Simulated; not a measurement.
Reaction (formal exchange of groups at the Sb–Te bond): `N[CH2][SbH][TeH]` + `C=O` → `N[CH2][SbH][CH]=O` + H₂Te

Program: an electronic-structure code. Geometries: PBE0-D4/def2-TZVP. ΔE: electronic, gas phase. CBS: MP2 limit from def2 TZ/QZ plus the TZ coupled-cluster correction, frozen cores. This one scheme is used for every species. Functionals use def2-TZVPP. Elements past krypton have def2 core potentials. For Sb, Te outer-core shells are correlated without core-valence functions, which leaves a few kJ/mol of doubt a bond. Each species was taken in one conformer, which may not be the lowest.

| level | ΔE (kcal/mol) |
| --- | --- |
| PBE0-D4 | 24.3 |
| ωB97X-V | 22.2 |
| B2PLYP | 23.2 |
| PBE | 22.3 |
| MP2/def2-TZVPP | 24.5 |
| CCSD/def2-TZVPP | 22.1 |
| HF/def2-QZVPP | 25.8 |
| MP2/CBS(def2) | 27.5 |

**Question.** What does CCSD(T)/CBS give? (Best estimate.)

**Answer.** The program gave: +24.7 kcal/mol. The listed levels differ from it by -0.4, -2.5, -1.5, -2.4, -0.2, -2.6, 1.1, 2.8 kcal/mol.

Largest T1 diagnostic among the species: 0.015.

From PBE to PBE0 (25 % exact exchange), in def2-TZVPP and without D4, ΔE moves by +1.5 kcal/mol. The D4 term adds +0.8 kcal/mol with B3LYP and +0.5 kcal/mol with PBE0; it sums over pairs of atoms, weighted by their polarisabilities, and B3LYP, whose exchange is more repulsive, gets the larger term. In def2-TZVPP, CCSD(T) changes the Hartree–Fock value by −3.8 kcal/mol (the triples alone add −0.3 kcal/mol) and MP2 changes it by −1.1 kcal/mol.

CCSD(T)/CBS has its own doubt, a few kJ/mol and more with outer-core shells, so smaller differences from it don't rank the levels.

B3LYP here is the variant with VWN-RPA as its local correlation; programs differ in this.

Wall times of runs on species here (3 to 11 atoms): PBE0-D4/def2-TZVPP single point (4 runs), 0.25 to 3.6 s each; wB97X-V/def2-TZVPP single point (4 runs), 0.75 to 9.5 s each; PBE0-D4/def2-TZVP relaxation (4 runs), 1.4 to 58 s each; CCSD(T)/def2-TZVPP single point (4 runs), 0.75 s to 6.4 min each. They ran on 2 to 4 threads of Arm Neoverse V1 or Arm Neoverse V2 (where recorded). Some hosts were shared, and the program was a development build.
